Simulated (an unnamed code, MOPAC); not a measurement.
Species: C2H9Si2 (charge 0, doublet). SMILES: [CH2][SiH2]C[SiH3]

Atoms: C1, Si2, C3, Si4, H5, H6, H7, H8, H9, H10, H11, H12, H13. Bonds: C1-Si2, C1-H5, C1-H6, Si2-C3, Si2-H7, Si2-H8, C3-Si4, C3-H9, C3-H10, Si4-H11, Si4-H12, Si4-H13.

Bond lengths (Å) and angles (degrees) optimised at PM3 with MOPAC; MNDO with MOPAC; PBE/6-31G* with the unnamed code, each started from the B3LYP-D3(BJ)/def2-TZVP structure (unnamed code) of the last column. A row stands for all coordinates that are equal there; 10 of 20 kinds are shown. 6-31G* holds six Cartesian d functions. At PM3 the structure is a saddle point. No wavenumbers were computed at MNDO, PBE/6-31G*, so these may be saddle points.

```csv
coordinate,PM3,MNDO,PBE/6-31G*,B3LYP-D3(BJ)/def2-TZVP
C1-Si2,1.799,1.758,1.858,1.843
C1-H5,1.081,1.085,1.096,1.085
Si2-C3,1.859,1.801,1.905,1.884
Si2-H7,1.496 to 1.502,1.379 to 1.383,1.504,1.484
C3-Si4,1.844,1.798,1.894,1.877
C3-H9,1.100,1.109,1.105,1.094
Si4-H11,1.496,1.379,1.501,1.483
C1-Si2-C3,112.3,111.8,112.9,112.1
Si2-C3-Si4,102.7,118.3,113.5,114.8
Si2-C1-H5,123.2,123.6,122.8,122.8
```

A range marks coordinates that this level makes unequal.

Mean signed difference of all 12 bond lengths from B3LYP-D3(BJ)/def2-TZVP: PM3 -0.002 Å, MNDO -0.061 Å, PBE/6-31G* 0.016 Å.
